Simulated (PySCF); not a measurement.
Input for PySCF:
```python
from pyscf import gto, scf, dft

mol = gto.M(
    atom='''
Si    1.576149   -0.263257   -0.159881
F     1.991722   -0.736725    1.370245
Si   -0.696983    0.269410   -0.247063
C    -1.175466    0.623946   -2.007715
C    -1.711483   -1.257335    0.486621
C    -1.093331    1.660973    0.912085
H     2.081111   -1.537787   -0.912748
H     2.605553    0.625469   -0.435407
H    -0.646772    1.234137   -2.418527
H    -2.344542    0.777559   -2.011536
H    -1.156484   -0.298277   -2.476478
H    -2.700377   -1.079733    0.632637
H    -1.420440   -1.447762    1.523289
H    -1.533639   -2.233794   -0.138281
H    -0.387612    2.606267    0.584186
H    -2.095956    1.902242    0.829454
H    -0.731689    1.512012    2.071199
''',
    basis='sto-3g',
    charge=0,
    spin=0,
    verbose=4,
)

mf = dft.RKS(mol)
mf.xc = 'r2scan'
mf.kernel()
g = mf.nuc_grad_method()
grad = g.kernel()
```

Problem. Predict the HOMO energy from R2SCAN/STO-3G, gradient (PySCF).

Solution. -2.61 eV

Problem. What is the computed number of basis functions (R2SCAN/STO-3G, gradient)?

Solution. 49

Problem. Predict the Mulliken (on the basis functions themselves) charges in atom order from R2SCAN/STO-3G, gradient.

Solution. Si1 0.48, F2 -0.25, Si3 0.62, C4 -0.47, C5 -0.39, C6 -0.37, H7 -0.15, H8 -0.14, H9 0.12, H10 0.07, H11 0.10, H12 0.08, H13 0.07, H14 0.05, H15 0.04, H16 0.08, H17 0.06

Problem. Roughly what does it cost on one core?

Solution. roughly 10 core-seconds.
